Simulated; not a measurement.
Method: PBE0/aug-cc-pVTZ // PBE0-D3(BJ)/def2-TZVPD.

Input:
```yaml
crystal:
  periodic: [false, false, false]
  atoms:
    - { symbol: B, position_ang: [-0.00204, 0.523412, -0.000001] }
    - { symbol: H, position_ang: [-0.968134, -0.265496, 0.000004] }
    - { symbol: H, position_ang: [0.970175, -0.257916, -0.000003] }
basis:
  gaussian: { orbitals: aug-cc-pVTZ }
hamiltonian:
  xc: pbe0
total_charge: -1
```

Output:

```
Functional definition: PBE0
363 factors; their error is unknown
mean field evaluation 1: about -704.5897 eV, gradient 5.0e0 eV
mean field evaluation 2: about -704.6754 eV, gradient 3.1e0 eV
mean field evaluation 4: about -704.7241 eV, gradient 8.7e-2 eV
mean field evaluation 8: about -704.7138 eV, gradient 1.3e-2 eV
mean field -704.71379723 eV, -25.8977543760 hartree, gradient 6.9e-5 eV, S^2 0.000000; 0 other end points of the search recorded, 0 dependent functions left out
reference -704.71382730 eV, -25.8977554811 hartree; 4, 4 occupied and 88, 88 virtual orbitals, 363 factors
Total energy: -704.71382730 eV, -25.8977554811 hartree
```
